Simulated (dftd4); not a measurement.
F$_{4}$MoO, singlet, geometry from GFN2-xTB (such geometries of metal compounds can be far from the true shape).

Here is a job for dftd4.
```
$ dftd4 mol.xyz --func blyp --charge 0 --json dftd4.json --noedisp --property

# file mol.xyz
6

Mo     0.06147091    -0.03387881     0.05793728
O      1.14984763    -0.63372208     1.08374922
F     -1.12609422     0.62063073    -1.06136126
F      0.00314904     1.59071839     0.78506936
F      1.03705102    -0.28749738    -1.41017703
F     -1.22305687    -1.20244210     0.45276230
```

Question: What does this run give for the partial charges in atom order, dispersion energy?

Answer: 
```
Quantity                                                                           Result
-----------------------------  ----------------------------------------------------------
partial charges in atom order  Mo1 1.61, O2 -0.51, F3 -0.28, F4 -0.27, F5 -0.27, F6 -0.27
dispersion energy                                                          -7.06 kcal/mol
```
